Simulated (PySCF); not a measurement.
Input for PySCF:
```python
from pyscf import gto, scf, solvent

mol = gto.Mole()
mol.atom = '''
    Si   -1.03707030    0.35814637    0.23207245
    F    -1.74914992   -0.51809760    1.33787192
    F    -1.14910743    1.86423490    0.68802060
    F    -1.90521009    0.19256663   -1.07731668
    O     0.47219515   -0.01995508    0.03637194
    Si    1.63870030   -1.06902852   -0.47263341
    N     3.01549968   -0.05548155   -0.50519068
    H     1.31330265   -1.49228170   -1.82882523
    H     1.60202136   -2.15744987    0.50645717
    H     3.08360103    0.72343310    0.13047835
    H     3.92340294   -0.42167562   -0.73207996
'''
mol.basis = '6-31g'
mol.verbose = 4
mol.build()

mf = scf.RHF(mol)
mf = mf.PCM()
mf.with_solvent.method = 'IEF-PCM'
mf.with_solvent.eps = 32.613
mf.kernel()
```

Give the Mulliken (on the basis functions themselves) charges in atom order at the level HF/6-31G, IEF-PCM(methanol) (PySCF).

Si1 2.24, F2 -0.58, F3 -0.57, F4 -0.58, O5 -1.21, Si6 1.55, N7 -1.20, H8 -0.21, H9 -0.22, H10 0.39, H11 0.38

What HOMO energy does HF/6-31G, IEF-PCM(methanol) give?

-10.89 eV

Estimate the total energy that HF/6-31G, IEF-PCM(methanol) returns for this input.

-1007.854642 Ha

What nuclear repulsion energy does HF/6-31G, IEF-PCM(methanol) give?

506.3528 Eh
